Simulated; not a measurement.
Consider the cleavage of the Si–Zn bond: `C[SiH2][Zn][NH2]` + `CCS` → `CCS[SiH2]C` + `[NH2][ZnH]`.

Computed with an electronic-structure code on PBE0-D4/def2-TZVP structures; ΔE is electronic, products minus reactants. CBS: MP2 limit from def2 TZ/QZ plus the TZ coupled-cluster correction, frozen cores. Scalar relativity is left out up to krypton. Each species was taken in one conformer, which may not be the lowest.

```json
{"species": "`C[SiH2][Zn][NH2]`", "CCSD/CBS(def2) energy (Eh)": "-2164.40956"}
{"species": "`CCS`", "CCSD/CBS(def2) energy (Eh)": "-477.46762"}
{"species": "`CCS[SiH2]C`", "CCSD/CBS(def2) energy (Eh)": "-807.03324"}
{"species": "`[NH2][ZnH]`", "CCSD/CBS(def2) energy (Eh)": "-1834.85782"}
```

**Question.** Work out ΔE.

**Answer.** ΔE = (-807.03324) + (-1834.85782) − (-2164.40956) − (-477.46762) = -0.01388 Eh = -36.4 kJ/mol. CCSD(T)/CBS gives -37.8 kJ/mol.

Largest T1 diagnostic among the species: 0.016.

From PBE to PBE0 (25 % exact exchange), in def2-TZVPP and without D4, ΔE moves by −4.0 kJ/mol. The D4 term adds −9.8 kJ/mol with B3LYP and −5.4 kJ/mol with PBE0; it sums over pairs of atoms, weighted by their polarisabilities, and B3LYP, whose exchange is more repulsive, gets the larger term.

B3LYP here is the variant with VWN-RPA as its local correlation; programs differ in this.

Wall-clock times of runs on species here (5 to 15 atoms): PBE0-D4/def2-TZVPP single point (4 runs), 1.3 to 7.5 s each on 2 to 4 threads, plus one NVIDIA H100 GPU for one of the runs; PBE0-D4/def2-TZVP vibrational analysis (3 runs), 24 s to 4.9 min each on 2 to 4 threads. They ran on various AMD EPYC and Intel Xeon processors (where recorded). Some hosts and some GPUs were shared, and the program was a development build.
